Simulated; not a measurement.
Consider the formal exchange of groups at the Al–C bond: `N=[C](O)[AlH2]` + `CCCF` → `CC[CH](F)[AlH2]` + `N=CO`.

Gas-phase electronic energies from the program, PBE0-D4/def2-TZVP geometries. CBS: MP2 limit from def2 TZ/QZ plus the TZ coupled-cluster correction, frozen cores. This one scheme is used for every species. Functionals use def2-TZVPP. B3LYP here is the variant with VWN-RPA as its local correlation; programs differ in this. Each species was taken in one conformer, which may not be the lowest.

```tsv
level	ΔE (kcal/mol)	difference from CCSD(T)/CBS
PBE-D4	6.4	-0.9
r2SCAN-D4	6.6	-0.7
PBE0-D4	6.5	-0.8
B3LYP-D4	6.8	-0.5
ωB97X-V	6.8	-0.5
ωB97M-V	6.7	-0.6
B2PLYP	7.5	0.2
PBE	6.6	-0.7
PBE0	6.7	-0.6
MP2/def2-TZVPP	7.7	0.4
SCS-MP2/def2-TZVPP	7.7	0.4
MP2/def2-QZVPP	7.6	0.3
SCS-MP2/def2-QZVPP	7.7	0.4
HF/CBS(def2)	7.8	0.5
MP2/CBS(def2)	7.5	0.2
CCSD/CBS(def2)	7.2	-0.1
CCSD(T)/CBS	7.3	0
```

Largest T1 diagnostic among the species: 0.015.

CCSD(T)/CBS has its own doubt, a few kJ/mol and more with outer-core shells, so smaller differences from it don't rank the levels.

Wall times of runs on species here (6 to 13 atoms): PBE-D4/def2-TZVPP single point (4 runs), 0.9 to 2.8 s each on 2 to 4 threads; CCSD(T)/def2-QZVPP single point, 9.2 min on 2 threads. They ran on various Arm Neoverse and Intel Xeon processors. The hosts were shared, and the program was a development build.
